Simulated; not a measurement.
B(Cl)(OH)2(NH3) (BClH5NO2), SMILES N.OB(Cl)O (of its parts, which are bonded in the computed structure), neutral, multiplicity 1.

Geometry optimised at B3LYP-D3(BJ)/def2-SVP. The structure was generated by enumeration; whether it is a known compound was not checked. One conformer was computed; it need not be the lowest.

Two levels are set side by side: PBE/def2-SVPD and PBE0/def2-SVPD. Energy differences of separate SCF runs at the same geometry; the states with an electron removed or added have multiplicity 2 and 2. Differences are taken from unrounded values.

| quantity | PBE |
|---|---|
| vertical ionisation energy (eV) | 9.63 |
| vertical singlet–triplet gap (eV) | 5.99 |

**Question.** These are the PBE values. What does PBE0 give? (The exact figures need the calculation; the answer reports its results.)

**Answer.** 
```tsv
quantity	PBE0	PBE minus PBE0
vertical ionisation energy (eV)	10.14	-0.52
vertical singlet–triplet gap (eV)	6.76	-0.77
```
